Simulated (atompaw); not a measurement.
# How hard is this gold PAW (atompaw) potential?

- Element: gold (Au)
- Generator: atompaw 4.2.0.5
- Type: PAW
- Functional: PBEsol
- Relativity: scalar-relativistic
- Frozen core: [Kr] 4d10 4f14
- Valence charge: 19
- Reference configuration: 5s2 5p6 5d10 6s1 6p0
- Partial waves: 5s (bound): rc 1.70 bohr; 6s (bound): rc 2.60 bohr; 5p (bound): rc 1.45 bohr; 6p (bound, empty): rc 1.75 bohr; 5d (bound): rc 2.60 bohr; 5d channel at -0.15 Ry: rc 2.60 bohr
- Local potential: ultrasoft scheme with l = 3 at -0.5 Ry, radius 2.15 bohr
- Core correction: smooth core density matched at 1.35 bohr
- Augmentation charge: besselshape compensation charge, radius 2.10 bohr; PAW radius 2.60 bohr; waves and projectors: custom polynom2 7 10 vanderbiltortho

The pseudo-atom Hamiltonian at the reference potential is diagonalised in spherical Bessel functions j_l(qr) that vanish at 20 bohr, with q² up to the cutoff. All-electron valence levels (Ry): 5s -7.9700, 6s -0.4263, 5p -4.3956, 6p -0.0516, 5d -0.5073.

Question: How do the lowest levels (Ry) of each channel move with the cutoff, and are there ghosts?

Answer:

```
cutoff (Ry)     s #1     s #2    s #3     p #1     p #2    p #3     d #1    f #1    f #2  Σ f·Δε (mRy)
          8  -7.3299  -0.4257  0.0121  -2.4682  -0.0139  0.0718  -0.4563  0.1149  0.2449       13354.3
         18  -7.9672  -0.4263  0.0120  -4.3384  -0.0509  0.0584  -0.5023  0.1149  0.2449         398.3
         30  -7.9699  -0.4263  0.0120  -4.3921  -0.0515  0.0582  -0.5057  0.1149  0.2449          36.0
         50  -7.9700  -0.4263  0.0120  -4.3937  -0.0515  0.0582  -0.5069  0.1149  0.2449          14.4
         80  -7.9700  -0.4263  0.0120  -4.3944  -0.0515  0.0582  -0.5072  0.1149  0.2449           8.1
        120  -7.9700  -0.4263  0.0120  -4.3946  -0.0515  0.0582  -0.5072  0.1149  0.2449           5.8
        180  -7.9700  -0.4263  0.0120  -4.3952  -0.0515  0.0582  -0.5073  0.1149  0.2449           2.2
        300  -7.9700  -0.4263  0.0120  -4.3955  -0.0515  0.0582  -0.5073  0.1149  0.2449           0.4
        400  -7.9700  -0.4263  0.0120  -4.3955  -0.0515  0.0582  -0.5073  0.1149  0.2449           0.0
```

Result: no extra level below or beside the all-electron valence levels (s, p, d, f tested); 10 mRy is reached at 70 Ry and 1 mRy at 230 Ry.

The atompaw run behind this took 9.2 s of wall time on one thread (processor not recorded).
